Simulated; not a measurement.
Reaction (isomerisation): `CB(C)CO` → `CC(C)BO`

Computed with an electronic-structure code on PBE0-D4/def2-TZVP structures; ΔE is electronic, products minus reactants. CCSD(T)/CBS is the MP2 limit (def2-TZVPP, def2-QZVPP) plus CCSD(T) − MP2 in def2-TZVPP, frozen cores. DFT in def2-TZVPP. One conformer a species, not always the lowest.

`CB(C)CO`:

Z-matrix (Å, degrees):
```
C
B 1 1.568
H 1 1.096 2 111.1
H 1 1.099 2 109.5 3 116.0
H 1 1.091 2 114.7 3 -123.6
C 2 1.565 1 121.4 3 129.4
C 2 1.566 1 120.1 3 -51.5
H 6 1.096 2 110.8 1 51.3
H 6 1.092 2 115.2 1 175.2
H 6 1.098 2 108.7 1 -63.5
O 7 1.417 2 119.1 1 4.5
H 7 1.107 2 107.1 1 -121.6
H 7 1.100 2 108.1 1 127.1
H 11 0.959 7 108.3 2 -27.6
```

`CC(C)BO`:

```xyz
14

C     0.378   -0.400   -1.400
C    -0.173   -0.266    0.021
C     0.923   -0.560    1.048
B    -0.740    1.185    0.243
O    -2.032    1.455    0.546
H    -0.394   -0.242   -2.158
H     0.804   -1.395   -1.562
H     1.171    0.331   -1.580
H    -0.974   -1.009    0.151
H     1.350   -1.556    0.890
H     0.548   -0.519    2.074
H     1.738    0.165    0.965
H    -0.023    2.146    0.146
H    -2.573    0.663    0.614
```

```tsv
level	ΔE (kJ/mol)
PBE	-120.4
MP2/def2-QZVPP	-140.7
```

(1) What does CCSD(T)/CBS give? (An estimate is asked.)

Largest T1 diagnostic among the species: 0.011.

Answers

(1) The calculation gave: -134.1 kJ/mol. The listed levels differ from it by 13.7, -6.6 kJ/mol.

From PBE to PBE0 (25 % exact exchange), in def2-TZVPP and without D4, ΔE moves by −3.1 kJ/mol.

CCSD(T)/CBS has its own doubt, a few kJ/mol and more with outer-core shells, so smaller differences from it don't rank the levels.

Wall-clock times of runs on species here (14 atoms): PBE0-D4/def2-TZVPP single point (2 runs), 3.2 to 4.8 s each; MP2/def2-QZVPP single point (2 runs), 40 to 49 s each; PBE0-D4/def2-TZVP relaxation (2 runs), 48 s to 1.7 min each; PBE0-D4/def2-TZVP vibrational analysis, 3.2 min; CCSD(T)/def2-TZVPP single point (2 runs), 4.3 to 6.5 min each. They ran on 4 threads of Arm Neoverse N1 or Arm Neoverse V1. The hosts were shared, and the program was a development build.
